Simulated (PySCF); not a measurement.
These compounds are isomers of formula C₂H₅F₃OSi.

A. `O([SiH2]F)CC(F)F`
B. `FC(F)(F)OC[SiH3]`
C. `CO[Si](F)(F)CF`

Spectrum 1. 1H NMR (300 MHz, computed): δ 5.02 (m, 2H), 4.17 (s, 3H). 13C{1H} NMR (computed): δ 79.1 (CH2), 54.9 (CH3).

Spectrum 2. 1H NMR (300 MHz, computed): δ 4.08 (m, 3H), 4.07 (m, 2H). 13C{1H} NMR (computed): δ 131.6 (C), 56.9 (CH2).

Spectrum 3. 1H NMR (300 MHz, computed): δ 6.32 (m, 1H), 4.84 (m, 2H), 4.32 (m, 2H). 13C{1H} NMR (computed): δ 124.0 (CH), 70.3 (CH2).

[PySCF 2.14: GFN2-xTB geometry; shieldings: GIAO PBE0/pcSseg-1; one conformer; no relativistic terms; gas phase; one averaged value for each set of equivalent atoms]

Chemical shifts δ = σref − σ; 1H (31.72 ppm), 13C (186.93 ppm) vs TMS, all at this level. Splittings of carbon signals by F and P are missing where no couplings were computed. Where no couplings were computed, multiplicities follow the n + 1 count of equivalent neighbours, and m marks all less simple cases (inequivalent or close neighbours, rings, F or P nearby). Shifts are as computed. Against solution values, carbons near 30 ppm lie about +3 ppm off and those near 130 ppm about +5 ppm. Of 1309 compounds with measured shifts, 239 miss one by over three times the rms of a fit or turn the order of signals round; such compounds aren't used in these exercises.

Task: Which spectrum belongs to which compound?

Result: 1–C, 2–B, 3–A.

- Spectrum 1 (C): 2 13C signals; δC 79.1 is an sp3 CH2 bonded to F and Si; δC 54.9 is a methyl carbon bonded to O.
- Spectrum 2 (B): 2 13C signals; δC 131.6 is a CF3 carbon; δC 56.9 is an sp3 CH2 bonded to O and Si.
- Spectrum 3 (A): 2 13C signals; δC 124.0 is an sp3 CH bonded to 2 F; δC 70.3 is an sp3 CH2 bonded to O.

Timing: 3 timed runs behind this (PBE0/pcSseg-1 NMR shielding; inputs of 12 atoms) took 17 to 31 s of wall time each, on one thread of Arm Neoverse N1 or Arm Neoverse V1. The hosts were shared with other jobs, which can slow a run.
